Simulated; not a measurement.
Two isomers of C4H8Si: A = `C#C[SiH2]CC`, B = `CCC1=C[SiH2]1`.

Isolated molecules relaxed with PBE0-D4/def2-TZVP; ΔE leaves out vibrations. CBS: MP2 limit from def2 TZ/QZ plus the TZ coupled-cluster correction, frozen cores. DFT in def2-TZVPP. B3LYP here is the variant with VWN-RPA as its local correlation; programs differ in this. Each species was taken in one conformer, which may not be the lowest.

(1) Which isomer does CCSD(T)/CBS put lower? Give the gap. (An estimate is asked.)

(2) Give E(B) − E(A) in kcal/mol with CCSD/def2-TZVPP, B3LYP, r2SCAN-D4, B3LYP-D4, MP2/def2-TZVPP, PBE0-D4, ωB97M-V. (Estimate.)

Largest T1 diagnostic: 0.011.

## Answers

(1) The program gave: A, by 12.0 kcal/mol.

(2) Computed: CCSD/def2-TZVPP 12.6, B3LYP 11.5, r2SCAN-D4 7.5, B3LYP-D4 11.3, MP2/def2-TZVPP 12.3, PBE0-D4 5.2, ωB97M-V 9.8. None reverses the order clearly.

In def2-TZVPP, CCSD(T) changes the Hartree–Fock value by −3.5 kcal/mol (the triples alone add −0.4 kcal/mol) and MP2 changes it by −3.3 kcal/mol.

Wall times of runs on species here (13 atoms): PBE0-D4/def2-TZVPP single point (2 runs), 3.1 to 3.4 s each; CCSD(T)/def2-TZVPP single point (2 runs), 3.2 to 3.3 min each. They ran on 4 threads of Arm Neoverse V1 or Arm Neoverse V2. The hosts were shared, and the program was a development build.
